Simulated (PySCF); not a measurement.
PySCF input for GeH₄S₂, SMILES [SH][GeH2][SH], PBE/def2-TZVPD. The structure is a stationary point at B3LYP-D3(BJ)/def2-SVP. Other conformers were not sampled.

```python
import numpy as np
from pyscf import gto, scf, dft, lo
from pyscf.data import radii
from pyscf.prop.polarizability import rks as pol

mol = gto.M(
    atom='''
    Ge    0.00000000   -0.00000000   -0.62223678
    S    -1.85890008   -0.05292543    0.63329581
    S     1.85890007    0.05292543    0.63329581
    H    -0.08531836   -1.27398066   -1.48280466
    H     0.08531838    1.27398066   -1.48280467
    H    -1.55572103    1.08169997    1.30586019
    H     1.55572103   -1.08169998    1.30586020
    ''',
    basis='def2-TZVPD',
    charge=0,
    spin=0,
    symmetry=True,
    max_memory=1600,
    verbose=4,
)
mf = dft.RKS(mol, xc='pbe').density_fit(auxbasis='def2-universal-jkfit')
mf.grids.level = 3
mf.conv_tol = 1e-10
mf.max_cycle = 100
mf.kernel()
mf.analyze()

# [left out here: the lines that compute and print the populations, bond orders and multipoles]
```

Program output:

```
PySCF version 2.14.0

[INPUT] verbose = 4
[INPUT] num. atoms = 7
[INPUT] num. electrons = 68
[INPUT] charge = 0
[INPUT] spin (= nelec alpha-beta = 2S) = 0
[INPUT] symmetry True subgroup None
[INPUT] Mole.unit = angstrom
[INPUT] Symbol           X                Y                Z      unit          X                Y                Z       unit  Magmom
[INPUT]  1 Ge     0.000000000000   0.000000000000  -0.622236780000 AA    0.000000000000   0.000000000000  -1.175857098831 Bohr   0.0
[INPUT]  2 S     -1.858900080000  -0.052925430000   0.633295810000 AA   -3.512812044132  -0.100014567725   1.196755636735 Bohr   0.0
[INPUT]  3 S      1.858900070000   0.052925430000   0.633295810000 AA    3.512812025235   0.100014567725   1.196755636735 Bohr   0.0
[INPUT]  4 H     -0.085318360000  -1.273980660000  -1.482804660000 AA   -0.161228333797  -2.407474535393  -2.802094703629 Bohr   0.0
[INPUT]  5 H      0.085318380000   1.273980660000  -1.482804670000 AA    0.161228371592   2.407474535393  -2.802094722526 Bohr   0.0
[INPUT]  6 H     -1.555721030000   1.081699970000   1.305860190000 AA   -2.939886672926   2.044116692250   2.467718116072 Bohr   0.0
[INPUT]  7 H      1.555721030000  -1.081699980000   1.305860200000 AA    2.939886672926  -2.044116711148   2.467718134970 Bohr   0.0

nuclear repulsion = 341.52501657305
point group symmetry = C2
symmetry origin: [-3.89061257e-09 -2.77900898e-10  5.55801738e-10]
symmetry axis x: [ 1.00000000e+00 -1.33374080e-09 -1.41116307e-09]
symmetry axis y: [-1.33374080e-09 -1.00000000e+00 -1.33848447e-09]
symmetry axis z: [-1.41116307e-09  1.33848447e-09 -1.00000000e+00]
num. orbitals of irrep A = 94
num. orbitals of irrep B = 88
number of shells = 70
number of NR pGTOs = 294
number of NR cGTOs = 182
basis = def2-TZVPD
ecp = {}


[settings echo left out]
init E= -2874.64541711866
HOMO (B) = -0.276015470995471  LUMO (A) = -0.0793725900550193  gap/eV = 5.35093
cycle= 1 E= -2875.12051942179  delta_E= -0.475  |g|= 0.92  |ddm|= 2.14
HOMO (B) = -0.184187142241861  LUMO (A) = -0.0603893351176872  gap/eV = 3.36871
cycle= 2 E= -2874.97134419878  delta_E= 0.149  |g|= 1.39  |ddm|= 1.39
HOMO (B) = -0.226451417500311  LUMO (A) = -0.0573596723343535  gap/eV = 4.60122
cycle= 3 E= -2875.19586383662  delta_E= -0.225  |g|= 0.149  |ddm|= 0.973
HOMO (B) = -0.226683992155074  LUMO (A) = -0.0646683040722422  gap/eV = 4.40867
cycle= 4 E= -2875.20247114786  delta_E= -0.00661  |g|= 0.051  |ddm|= 0.188
HOMO (B) = -0.227430444935717  LUMO (A) = -0.0636614231940271  gap/eV = 4.45638
cycle= 5 E= -2875.20336768192  delta_E= -0.000897  |g|= 0.00628  |ddm|= 0.049
HOMO (B) = -0.227764560221615  LUMO (A) = -0.0637803647546775  gap/eV = 4.46224
cycle= 6 E= -2875.20337584106  delta_E= -8.16e-06  |g|= 0.00287  |ddm|= 0.00724
HOMO (B) = -0.227473322820259  LUMO (A) = -0.0636035735171632  gap/eV = 4.45912
cycle= 7 E= -2875.2033785551  delta_E= -2.71e-06  |g|= 0.000532  |ddm|= 0.00298
HOMO (B) = -0.227511494454266  LUMO (A) = -0.0636478610278743  gap/eV = 4.45896
cycle= 8 E= -2875.20337862959  delta_E= -7.45e-08  |g|= 5.69e-05  |ddm|= 0.000586
HOMO (B) = -0.227509362033885  LUMO (A) = -0.0636468143286635  gap/eV = 4.45893
cycle= 9 E= -2875.20337863041  delta_E= -8.25e-10  |g|= 2.63e-05  |ddm|= 7.16e-05
HOMO (B) = -0.227509073808601  LUMO (A) = -0.0636463268165741  gap/eV = 4.45893
cycle= 10 E= -2875.20337863063  delta_E= -2.19e-10  |g|= 3.8e-06  |ddm|= 2.48e-05
HOMO (B) = -0.227509575277541  LUMO (A) = -0.0636465229087904  gap/eV = 4.45894
cycle= 11 E= -2875.20337863063  delta_E= 4.55e-13  |g|= 1.91e-06  |ddm|= 5.12e-06
HOMO (B) = -0.227509253778209  LUMO (A) = -0.0636463947929471  gap/eV = 4.45894
Extra cycle  E= -2875.20337863063  delta_E= 1.82e-12  |g|= 2.52e-06  |ddm|= 4.16e-06
converged SCF energy = -2875.20337863063
**** SCF Summaries ****
Total Energy =                       -2875.203378630629231
Nuclear Repulsion Energy =             341.525016573050209
One-electron Energy =                -4678.000797625489213
Two-electron Energy =                 1461.272402421809602
Two-electron Coulomb Energy =         1592.481493395612006
DFT Exchange-Correlation Energy =     -131.209090973802375
HOMO-LUMO gap [eV] =                     4.458935510188777
Wave-function symmetry = A
occupancy for each irrep:      A    B
                              18   16
**** MO energy ****
MO #1 (A #1), energy= -397.093184825376 occ= 2
MO #2 (A #2), energy= -88.0521771741469 occ= 2
MO #3 (B #1), energy= -88.0521756771951 occ= 2
MO #4 (A #3), energy= -49.1991017421766 occ= 2
MO #5 (B #2), energy= -43.8128141064858 occ= 2
MO #6 (A #4), energy= -43.8123065282272 occ= 2
MO #7 (B #3), energy= -43.8116006294628 occ= 2
MO #8 (A #5), energy= -7.67908817814786 occ= 2
MO #9 (B #4), energy= -7.67908636438106 occ= 2
MO #10 (A #6), energy= -6.00356569363477 occ= 2
MO #11 (B #5), energy= -5.70009968437448 occ= 2
MO #12 (A #7), energy= -5.70009770966273 occ= 2
MO #13 (B #6), energy= -5.69733938641548 occ= 2
MO #14 (A #8), energy= -5.69733741560159 occ= 2
[...]
pop of  0 Ge 2s           1.99965
pop of  0 Ge 3s           1.99891
pop of  0 Ge 4s           1.19441
pop of  0 Ge 5s           0.00446
pop of  0 Ge 6s           0.00104
pop of  0 Ge 7s           0.00036
pop of  0 Ge 2px          1.99995
pop of  0 Ge 2py          1.99995
pop of  0 Ge 2pz          1.99995
pop of  0 Ge 3px          1.99977
pop of  0 Ge 3py          1.99981
pop of  0 Ge 3pz          1.99979
pop of  0 Ge 4px          0.65975
pop of  0 Ge 4py          0.91110
pop of  0 Ge 4pz          0.76869
pop of  0 Ge 5px          0.00882
pop of  0 Ge 5py          0.00694
pop of  0 Ge 5pz          0.00645
pop of  0 Ge 6px          0.00023
pop of  0 Ge 6py          0.00023
pop of  0 Ge 6pz          0.00014
pop of  0 Ge 3dxy         1.99909
pop of  0 Ge 3dyz         1.99863
pop of  0 Ge 3dz^2        1.99915
pop of  0 Ge 3dxz         1.99891
pop of  0 Ge 3dx2-y2      1.99875
pop of  0 Ge 4dxy         0.00227
pop of  0 Ge 4dyz         0.00409
pop of  0 Ge 4dz^2        0.00335
pop of  0 Ge 4dxz         0.00389
pop of  0 Ge 4dx2-y2      0.00434
pop of  0 Ge 5dxy         0.00134
pop of  0 Ge 5dyz         0.00109
pop of  0 Ge 5dz^2        0.00245
pop of  0 Ge 5dxz         0.00185
pop of  0 Ge 5dx2-y2      0.00121
pop of  0 Ge 6dxy         0.00040
pop of  0 Ge 6dyz         0.00075
pop of  0 Ge 6dz^2        0.00029
pop of  0 Ge 6dxz         0.00028
pop of  0 Ge 6dx2-y2      0.00069
pop of  0 Ge 7dxy         0.00070
pop of  0 Ge 7dyz         0.00029
pop of  0 Ge 7dz^2        0.00027
pop of  0 Ge 7dxz         0.00013
pop of  0 Ge 7dx2-y2      0.00014
pop of  0 Ge 4f-3         0.00003
pop of  0 Ge 4f-2         0.00034
pop of  0 Ge 4f-1         0.00015
pop of  0 Ge 4f+0         0.00011
pop of  0 Ge 4f+1         0.00048
pop of  0 Ge 4f+2         0.00239
pop of  0 Ge 4f+3         0.00043
pop of  1 S 1s            1.99999
pop of  1 S 2s            1.99961
pop of  1 S 3s            1.74467
pop of  1 S 4s            0.00309
pop of  1 S 5s            0.00065
pop of  1 S 6s            0.00021
pop of  1 S 2px           1.99984
pop of  1 S 2py           1.99983
pop of  1 S 2pz           1.99984
pop of  1 S 3px           1.53140
pop of  1 S 3py           1.43590
pop of  1 S 3pz           1.52069
pop of  1 S 4px           0.00204
pop of  1 S 4py           0.00569
pop of  1 S 4pz           0.00525
pop of  1 S 5px           0.00024
pop of  1 S 5py           0.00027
pop of  1 S 5pz           0.00026
pop of  1 S 6px           0.00019
pop of  1 S 6py           0.00014
pop of  1 S 6pz           0.00019
pop of  1 S 7px           0.00014
pop of  1 S 7py           0.00005
pop of  1 S 7pz           0.00009
pop of  1 S 3dxy          0.00514
pop of  1 S 3dyz          0.00522
pop of  1 S 3dz^2         0.00173
pop of  1 S 3dxz          0.00597
pop of  1 S 3dx2-y2       0.00738
pop of  1 S 4dxy          0.00049
pop of  1 S 4dyz          0.00054
pop of  1 S 4dz^2         0.00040
pop of  1 S 4dxz          0.00030
pop of  1 S 4dx2-y2       0.00059
pop of  1 S 5dxy          0.00028
pop of  1 S 5dyz          0.00014
pop of  1 S 5dz^2         0.00027
pop of  1 S 5dxz          0.00012
pop of  1 S 5dx2-y2       0.00017
pop of  1 S 4f-3          0.00004
pop of  1 S 4f-2          0.00027
pop of  1 S 4f-1          0.00017
pop of  1 S 4f+0          0.00015
pop of  1 S 4f+1          0.00019
pop of  1 S 4f+2          0.00073
pop of  1 S 4f+3          0.00007
pop of  2 S 1s            1.99999
pop of  2 S 2s            1.99961
pop of  2 S 3s            1.74467
pop of  2 S 4s            0.00309
pop of  2 S 5s            0.00065
pop of  2 S 6s            0.00021
pop of  2 S 2px           1.99984
pop of  2 S 2py           1.99983
pop of  2 S 2pz           1.99984
pop of  2 S 3px           1.53140
pop of  2 S 3py           1.43590
pop of  2 S 3pz           1.52069
pop of  2 S 4px           0.00204
pop of  2 S 4py           0.00569
pop of  2 S 4pz           0.00525
pop of  2 S 5px           0.00024
pop of  2 S 5py           0.00027
pop of  2 S 5pz           0.00026
pop of  2 S 6px           0.00019
pop of  2 S 6py           0.00014
pop of  2 S 6pz           0.00019
pop of  2 S 7px           0.00014
pop of  2 S 7py           0.00005
pop of  2 S 7pz           0.00009
pop of  2 S 3dxy          0.00514
pop of  2 S 3dyz          0.00522
pop of  2 S 3dz^2         0.00173
pop of  2 S 3dxz          0.00597
pop of  2 S 3dx2-y2       0.00738
pop of  2 S 4dxy          0.00049
pop of  2 S 4dyz          0.00054
pop of  2 S 4dz^2         0.00040
pop of  2 S 4dxz          0.00030
pop of  2 S 4dx2-y2       0.00059
pop of  2 S 5dxy          0.00028
pop of  2 S 5dyz          0.00014
pop of  2 S 5dz^2         0.00027
pop of  2 S 5dxz          0.00012
pop of  2 S 5dx2-y2       0.00017
pop of  2 S 4f-3          0.00004
pop of  2 S 4f-2          0.00027
pop of  2 S 4f-1          0.00017
pop of  2 S 4f+0          0.00015
pop of  2 S 4f+1          0.00019
pop of  2 S 4f+2          0.00073
pop of  2 S 4f+3          0.00007
pop of  3 H 1s            1.03028
pop of  3 H 2s            0.00386
pop of  3 H 3s            0.00070
pop of  3 H 2px           0.00039
pop of  3 H 2py           0.00142
pop of  3 H 2pz           0.00080
pop of  3 H 3px           0.00105
pop of  3 H 3py           0.00062
pop of  3 H 3pz           0.00086
pop of  4 H 1s            1.03028
pop of  4 H 2s            0.00386
pop of  4 H 3s            0.00070
pop of  4 H 2px           0.00039
pop of  4 H 2py           0.00142
pop of  4 H 2pz           0.00080
pop of  4 H 3px           0.00105
pop of  4 H 3py           0.00062
pop of  4 H 3pz           0.00086
pop of  5 H 1s            0.86763
pop of  5 H 2s            0.00757
pop of  5 H 3s            0.00145
pop of  5 H 2px           0.00100
pop of  5 H 2py           0.00273
pop of  5 H 2pz           0.00235
pop of  5 H 3px           0.00125
pop of  5 H 3py           0.00074
pop of  5 H 3pz           0.00034
pop of  6 H 1s            0.86763
pop of  6 H 2s            0.00757
pop of  6 H 3s            0.00145
pop of  6 H 2px           0.00100
pop of  6 H 2py           0.00273
pop of  6 H 2pz           0.00235
pop of  6 H 3px           0.00125
pop of  6 H 3py           0.00074
pop of  6 H 3pz           0.00034
 [note: PySCF takes these on meta-Lowdin orbitals]
 ** Mulliken atomic charges  **
charge of    0Ge =      0.41133
charge of    1S =     -0.28062
charge of    2S =     -0.28062
charge of    3H =     -0.03998
charge of    4H =     -0.03998
charge of    5H =      0.11493
charge of    6H =      0.11493
Dipole moment(X, Y, Z, Debye):  0.00000, -0.00000, -0.35788
Mulliken charges [ 0.264  -0.4194 -0.4194  0.0822  0.0822  0.2052  0.2052] spin [0. 0. 0. 0. 0. 0. 0.]
lowdin charges [ 0.1654  0.2305  0.2305 -0.1012 -0.1012 -0.212  -0.212 ] spin [0. 0. 0. 0. 0. 0. 0.]
meta_lowdin charges [ 0.4113 -0.2806 -0.2806 -0.04   -0.04    0.1149  0.1149] spin [0. 0. 0. 0. 0. 0. 0.]
IAO charges [ 0.4779 -0.2902 -0.2902 -0.0626 -0.0626  0.1138  0.1138] spin [0. 0. 0. 0. 0. 0. 0.]
bond order Ge1-S2: Mayer 0.992, Wiberg (Lowdin) 1.613
bond order Ge1-S3: Mayer 0.992, Wiberg (Lowdin) 1.613
bond order S2-S3: Mayer 0.049, Wiberg (Lowdin) 0.274
bond order Ge1-H4: Mayer 0.879, Wiberg (Lowdin) 0.893
bond order S2-H4: Mayer 0.030, Wiberg (Lowdin) 0.167
bond order S3-H4: Mayer 0.032, Wiberg (Lowdin) 0.156
bond order Ge1-H5: Mayer 0.879, Wiberg (Lowdin) 0.893
bond order S2-H5: Mayer 0.032, Wiberg (Lowdin) 0.156
bond order S3-H5: Mayer 0.030, Wiberg (Lowdin) 0.167
bond order H4-H5: Mayer 0.024, Wiberg (Lowdin) 0.117
bond order Ge1-H6: Mayer 0.018, Wiberg (Lowdin) 0.212
bond order S2-H6: Mayer 0.933, Wiberg (Lowdin) 1.441
bond order Ge1-H7: Mayer 0.018, Wiberg (Lowdin) 0.212
bond order S3-H7: Mayer 0.933, Wiberg (Lowdin) 1.441
dipole / D [ 0.     -0.     -0.3579] traceless quadrupole (Buckingham) / D A [[-6.5786 -2.243   0.    ]
 [-2.243   3.9297 -0.    ]
 [ 0.     -0.      2.6489]]
ESP charges [ 0.0884 -0.2533 -0.2533  0.0425  0.0425  0.1666  0.1666]
Isotropic polarizability 80.8283846393
Polarizability anisotropy 28.7163130827
```

The run converged.
